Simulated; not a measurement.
Someone proposes this structure and relaxes it. C2H8NSi (charge +1), drawn as C1C[SiH2][NH2+]1.

```xyz
12

Si     1.2366    -0.3098    -0.1913
C     -0.3844    -1.1074     0.1420
C     -1.0225     0.2877     0.1560
N      0.1691     1.1132    -0.1054
H      1.7279    -0.5398    -1.5580
H      2.1594    -0.3676     0.9520
H     -0.4180    -1.6057     1.1338
H     -0.7344    -1.7320    -0.7067
H     -1.7776     0.3980    -0.6546
H     -1.4675     0.5217     1.1494
H      0.1071     1.6116    -1.0227
H      0.4043     1.7301     0.7055
```
Charge +1, spin multiplicity 1.

**Question.** Describe the outcome of relaxing it with PBE-D3(BJ)/def2-TZVP, restricted.

**Answer.** After 6 energy evaluations the energy has fallen by 46.7 kJ/mol and the intended bonds are there. The end point (Cs): first-order saddle, 78i cm⁻¹. The lowest imaginary mode moves mainly H9, H10, H7, H8, H12. The symmetry of the start probably held the run here.
Displaced along the imaginary mode, the structure relaxes by a further 0.84 kJ/mol and now the bonds are those of the previous point (now against before: another conformation, N–C–C–Si torsions 17° against 0°). The end point (C1): minimum.

Final geometry:
```xyz
12

Si     1.2581    -0.4226    -0.2462
C     -0.4019    -1.1404     0.2595
C     -1.0519     0.2441     0.0253
N      0.1952     1.1484     0.0074
H      1.6044    -0.4377    -1.6891
H      2.4204    -0.3953     0.6760
H     -0.4310    -1.4482     1.3130
H     -0.8197    -1.9463    -0.3527
H     -1.5270     0.3241    -0.9591
H     -1.7573     0.5799     0.7936
H      0.1762     1.8820    -0.7105
H      0.3396     1.6139     0.9118
```

Another start of this set ends 18.83 kJ/mol lower at this level (CC[SiH]=[NH2+]; C1). Bonds are judged by distance (1.2 times the sum of covalent radii, 1.32 for bridging hydrogen, 1.5 where pieces are held stiffly; atoms across a flat four-ring of two O, N, S or halogen bridges, and doubly bridged s-block atoms, are not joined).
